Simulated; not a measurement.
Results of a calculation; reference values are marked as such.
Isoelectronic series with 66 electrons, each ion in its NIST ground configuration. Level of theory: Dirac Kohn-Sham, PBE, spin-unpolarised, spherical densities, point nucleus; open shells are shared between the two j in proportion to 2j + 1 (a radial shooting solver on a logarithmic mesh with Libxc functionals). Total energies (hartree) and mean radii <r> (bohr) (* marks an orbital that is empty in some or all of the ions):

Tm3+: configuration [Xe] 4f12; E (hartree) -13580.5134; 5d5/2* 2.086; 5d3/2* 2.043; 4f7/2 0.7552; 4f5/2 0.7420; 5p3/2 1.442
Lu5+: configuration [Xe] 4f12; E (hartree) -14575.3458; 5d5/2* 1.691; 5d3/2* 1.661; 4f7/2 0.6600; 4f5/2 0.6509; 5p3/2 1.305
Ta7+: configuration [Kr] 4d10 4f13 5s2 5p5; E (hartree) -15613.0831; 5d5/2* 1.485; 5d3/2* 1.460; 4f7/2 0.6090; 4f5/2 0.6011; 5p3/2 1.208
Re9+: configuration [Kr] 4d10 4f14 5s2 5p4; E (hartree) -16695.3786; 5d5/2* 1.340; 5d3/2* 1.318; 4f7/2 0.5678; 4f5/2 0.5605; 5p3/2 1.126
Ir11+: configuration [Kr] 4d10 4f14 5s2 5p4; E (hartree) -17822.6053; 5d5/2* 1.214; 5d3/2* 1.194; 4f7/2 0.5240; 4f5/2 0.5175; 5p3/2 1.047
Au13+: configuration [Kr] 4d10 4f14 5s2 5p4; E (hartree) -18995.4070; 5d5/2* 1.114; 5d3/2* 1.095; 4f7/2 0.4881; 4f5/2 0.4821; 5p3/2 0.9789
Tl15+: configuration [Kr] 4d10 4f14 5s2 5p4; E (hartree) -20214.7861; 5d5/2* 1.031; 5d3/2* 1.014; 4f7/2 0.4578; 4f5/2 0.4522; 5p3/2 0.9200
Bi17+: configuration [Kr] 4d10 4f14 5s2 5p4; E (hartree) -21481.8540; 5d5/2* 0.9620; 5d3/2* 0.9452; 4f7/2 0.4318; 4f5/2 0.4264; 5p3/2 0.8684
At19+: configuration [Kr] 4d10 4f14 5s2 5p4; E (hartree) -22797.8386; 5d5/2* 0.9025; 5d3/2* 0.8863; 4f7/2 0.4091; 4f5/2 0.4039; 5p3/2 0.8228
Fr21+: configuration [Kr] 4d10 4f14 5s2 5p4; E (hartree) -24164.0941; 5d5/2* 0.8508; 5d3/2* 0.8351; 4f7/2 0.3890; 4f5/2 0.3839; 5p3/2 0.7820
Ac23+: configuration [Kr] 4d10 4f14 5s2 5p4; E (hartree) -25582.1160; 5d5/2* 0.8053; 5d3/2* 0.7900; 4f7/2 0.3710; 4f5/2 0.3661; 5p3/2 0.7453
Pa25+: configuration [Kr] 4d10 4f14 5s2 5p4; E (hartree) -27053.5579; 5d5/2* 0.7649; 5d3/2* 0.7498; 4f7/2 0.3549; 4f5/2 0.3500; 5p3/2 0.7120
Np27+: configuration [Kr] 4d10 4f14 5s2 5p4; E (hartree) -28580.2536; 5d5/2* 0.7286; 5d3/2* 0.7138; 4f7/2 0.3402; 4f5/2 0.3353; 5p3/2 0.6818

4f7/2 drops below 5p3/2 between Ta7+ and Re9+. 4f5/2 drops below 5p3/2 between Lu5+ and Ta7+.

Run times: 13 timed runs behind this took 0.14 to 3.7 s of wall time each (median 0.15 s), on one thread of AMD EPYC 7R43. The hosts were shared, so the times are rough.
